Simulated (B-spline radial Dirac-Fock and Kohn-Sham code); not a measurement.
**Relativistic shifts of the levels of Pa²⁰⁺**

System: the Pa²⁰⁺ ion, configuration [Xe] 4f14 5d3.

Both columns are ΔSCF binding energies of the configuration average from an atomic code on a B-spline grid: non-relativistic Hartree-Fock with a point nucleus, and Dirac-Fock with a finite nucleus and the Coulomb interaction alone, averaged over the two j levels with weights 2j+1.

```tsv
shell	Hartree-Fock (eV)	Dirac-Fock (eV)	shift (eV)	shift (%)
1s	99229.9	113759.2	+14529.26	+14.64
2s	17664.8	21666.5	+4001.71	+22.65
2p	17072.5	18449.7	+1377.17	+8.07
3s	4809.9	5839.9	+1030.00	+21.41
3p	4522.1	4918.3	+396.17	+8.76
3d	3990.2	3963.9	-26.21	-0.66
4s	1551.4	1832.8	+281.34	+18.13
4p	1417.8	1522.1	+104.32	+7.36
4d	1170.1	1161.6	-8.50	-0.73
4f	828.4	795.5	-32.88	-3.97
5s	639.8	716.8	+77.06	+12.04
5p	580.6	607.7	+27.07	+4.66
5d	485.4	482.6	-2.83	-0.58
```

Relativity binds 1s, 2s, 2p, 3s, 3p, 4s, 4p, 5s, 5p more strongly, among those listed most of all 2s in relative terms, and 3d, 4d, 4f, 5d more weakly, because the contracted s and p shells screen the nucleus better.

Values without a named source are computed, but for edge energies of neutral atoms, which are taken from tables.
